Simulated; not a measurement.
Geometry (Å), basis def2-TZVPD:
```xyz
2

Ag     0.00000     0.00000    -0.31683
F      0.00000     0.00000     1.65454
```

Output of a run of the program:

```
WARN dft: RAYON_NUM_THREADS=1 ignored (pool sized by the plan → 1); use --threads N
Functional definition: SVWN5
integrals: 0.02 GiB planned
550 factors; their error is unknown
mean field: 0.19 GiB planned
mean field evaluation 1: about -6669.8747 eV, gradient 6.4e1 eV
mean field evaluation 2: about -6394.0645 eV, gradient 1.7e2 eV
mean field evaluation 4: about -6680.9531 eV, gradient 1.8e1 eV
mean field evaluation 8: about -6680.9168 eV, gradient 1.6e1 eV
mean field evaluation 16: about -6682.1035 eV, gradient 4.2e0 eV
mean field evaluation 32: about -6682.1693 eV, gradient 1.8e-6 eV
mean field evaluation 64: about -6682.1559 eV, gradient 1.6e0 eV
mean field evaluation 96: about -6681.9033 eV, gradient 5.6e0 eV
mean field -6682.16925262 eV, -245.5651906969 hartree, gradient 1.8e-6 eV, S^2 0.751614; 13 other end points of the search recorded, 0 dependent functions left out
the calculation of the forces begins
reference -6682.16928498 eV, -245.5651918859 hartree; 14, 13 occupied and 66, 67 virtual orbitals, 550 factors
Total energy: -6682.16928498 eV, -245.5651918859 hartree
Atom 0 at    -0.000000    -0.000000    -0.316827 Å, force     0.000000     0.000000     1.009241 eV/Å
Atom 1 at     0.000000     0.000000     1.654541 Å, force    -0.000000    -0.000000    -1.009241 eV/Å
Dipole moment:     0.013158     0.007582    -0.672374 e Å
```

### Question
Write an input that produces this run.

### Answer
The run is the doublet AgF⁺ cation. Its unrestricted SVWN5 solution breaks the molecule's axial symmetry, which is why the dipole has small x and y components; a state that kept the symmetry would have none. Several inputs could match; the one computed here: 
Input:
```yaml
crystal:
  periodic: [false, false, false]
  atoms:
    - {symbol: Ag, position_ang: [-0.00000000, -0.00000000, -0.31682699]}
    - {symbol: F, position_ang: [0.00000000, 0.00000000, 1.65454095]}
basis:
  gaussian:
    orbitals: def2-TZVPD
hamiltonian:
  xc: {name: SVWN5}
total_charge: 1
magnetization: {spin_polarized: true, initial_magnetization: 1}
output: {forces: true}
```
